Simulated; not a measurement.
Reactions of C3H9BO2Te, SMILES `CC(C)[Te]B(O)O`.

Program: an electronic-structure code. Geometries: PBE0-D4/def2-TZVP. ΔE: electronic, gas phase. CCSD(T)/CBS adds triple-zeta CCSD(T) − MP2 to the extrapolated MP2 energy (def2 sets, frozen cores). This one scheme is used for every species. DFT in def2-TZVPP. B3LYP here is the variant with VWN-RPA as its local correlation; programs differ in this. def2 core potentials past Kr. For Br, Te outer-core shells are correlated without core-valence functions, which leaves a few kJ/mol of doubt a bond. Scalar relativity is left out up to krypton. One conformer a species, not always the lowest.

```tsv
reaction	B2PLYP (eV)	B3LYP-D4 (eV)	PBE0-D4 (eV)	CCSD(T)/CBS(def2) (eV)
`CC(C)[Te]B(O)O` + `FC(F)(F)S` → `OB(O)SC(F)(F)F` + `CC(C)[TeH]`	-0.21	-0.23	-0.21	-0.16
`CC(C)[Te]B(O)O` + HBr → `OB(O)Br` + `CC(C)[TeH]`	-0.39	-0.36	-0.35	-0.33
`CC(C)[Te]B(O)O` + `NB(N)O` → `CC(C)OB(N)N` + `OB(O)[TeH]`	0.41	0.39	0.41	0.52
`CC(C)[Te]B(O)O` + `[SiH3][TeH]` → `OB(O)[Te][SiH3]` + `CC(C)[TeH]`	0.00	0.00	-0.01	0.01
`CC(C)[Te]B(O)O` + `OB(Br)Br` → `COB(Br)Br` + `CC[Te]B(O)O`	0.52	0.50	0.56	0.60
`CC(C)[Te]B(O)O` + `[CH3][Al]([CH3])[OH]` → `[CH3][Al]([CH3])[O]B(O)O` + `CC(C)[TeH]`	-0.99	-0.99	-0.91	-0.91
`CC(C)[Te]B(O)O` + `C=NC=N` → `C=NC(C)=N` + `CC[Te]B(O)O`	-0.17	-0.18	-0.19	-0.13
`CC(C)[Te]B(O)O` + `O[Si]F` → `CC(C)O[Si]F` + `OB(O)[TeH]`	0.36	0.34	0.37	0.49
`CC(C)[Te]B(O)O` + `CSS` → `CSSB(O)O` + `CC(C)[TeH]`	-0.30	-0.32	-0.32	-0.26
`CC(C)[Te]B(O)O` + `FC1BN1` → `CN1BC1F` + `CC[Te]B(O)O`	0.13	0.12	0.14	0.20
```

Largest T1 diagnostic: 0.015, for `O[Si]F`.

Wall times of runs on species here (2 to 18 atoms): PBE0-D4/def2-TZVPP single point (24 runs), 0.5 to 10 s each on 2 to 4 threads, plus one NVIDIA H100 GPU for 5 of the runs; PBE0-D4/def2-TZVP vibrational analysis (18 runs), 3.5 s to 9.2 min each on 2 to 4 threads, plus one NVIDIA H100 GPU for one of the runs. They ran on various AMD EPYC, Arm Neoverse and Intel Xeon processors (where recorded). Some hosts and some GPUs were shared, so the times are rough. The program was a development build.
